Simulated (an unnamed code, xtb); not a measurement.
One start relaxed at several levels (xtb for GFN2-xTB, else the unnamed code in def2-TZVP; the unnamed code runs unrestricted): C4H11Ge (intended: SMILES [CH2]C(C)[CH2][GeH3]), positions of C3 and Ge5 exchanged.

```xyz
16

C      0.6916    -1.9697     0.5585
C     -0.0925    -0.8314     0.0542
C     -0.0131     1.8562    -1.1860
C      0.8770     0.3172    -0.3161
Ge    -1.1248    -0.3499     1.0668
H      0.8433    -2.1038     1.6123
H      1.3120    -2.5296    -0.1151
H     -0.6075    -1.1225    -0.8735
H     -1.8194    -1.1509     1.3120
H     -0.6343    -0.0225     1.9818
H     -1.6913     0.4882     0.6580
H      1.3982     0.6520     0.5826
H      1.6396    -0.0699    -0.9968
H     -0.5939     2.8312    -0.2092
H      0.9420     2.6146    -2.0534
H     -1.1271     1.3906    -2.0760
```
Charge 0, spin multiplicity 2.

Bonds are judged by distance (1.2 times the sum of covalent radii, 1.32 for bridging hydrogen, 1.5 where pieces are held stiffly; atoms across a flat four-ring of two O, N, S or halogen bridges, and doubly bridged s-block atoms, are not joined).

The multiplicity alone is fixed; the levels may sit in different spatial states.

```tsv
level	first stationary point	lowering from it (kcal/mol)	final structure	point group	C–C bonds (Å)	C–Ge bonds (Å)	C–H bonds (Å)	lowest mode (cm⁻¹)	rough cost (core-s, shared machine)
GFN2-xTB	minimum	0.0	[CH2][C@@H]([GeH3])CC	C1	1.450 to 1.525	2.053	1.073 to 1.094	70	-
PBE	minimum	0.0	[CH2][C@@H]([GeH3])CC	C1	1.467 to 1.538	2.032	1.090 to 1.105	68	600
B3LYP (VWN5)	minimum	0.0	[CH2][C@@H]([GeH3])CC	C1	___	___	___	70	1000
```

Problem. Estimate the withheld B3LYP (VWN5) entries.

Solution. 
- B3LYP (VWN5), C–C bonds (Å): 1.470 to 1.538
- B3LYP (VWN5), C–Ge bonds (Å): 2.027
- B3LYP (VWN5), C–H bonds (Å): 1.082 to 1.096

GFN2-xTB: The intended structure (SMILES [CH2]C(C)[CH2][GeH3]) lies 1.91 kcal/mol higher at this level.
GFN2-xTB: This xTB method has no spin polarisation; the multiplicity only sets the occupations.
PBE: Another start of this set ends 10.2 kcal/mol lower at this level ([CH2][Ge@@H]([CH3])[CH2]C; C1).
PBE, B3LYP (VWN5): At the end point <S²> = 0.75.
B3LYP (VWN5): Another start of this set ends 11.6 kcal/mol lower at this level ([CH2][Ge@@H]([CH3])[CH2]C; C1).
